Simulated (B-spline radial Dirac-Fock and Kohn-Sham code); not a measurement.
In the model described below, an N6 (4f5/2) vacancy in Cf⁵⁺ in the configuration [Rn] 5f7, inside a Watson sphere of charge -5 and radius 1.8 Å (a model of the Madelung potential; inside it an electron's potential energy is raised by 40.0 eV), lives for 1.2 fs, which corresponds to a natural width of 0.543 eV. Out of 1000 such holes, about 0.41 decay by emitting a photon and the rest by ordinary Auger emission. The strongest X-ray line is N6-O4 at 400.7 eV, with 94 % of the radiative rate. The strongest electron group is N6-O5O6 near 360 eV, with 15 % of the non-radiative rate.

These are calculated numbers from a B-spline atomic structure program; the model is a relativistic independent-particle model: LDA orbitals of the hole state, radiative multipoles to third order, Auger rates from the Coulomb interaction with a continuum orbital, Dirac-Fock energies.
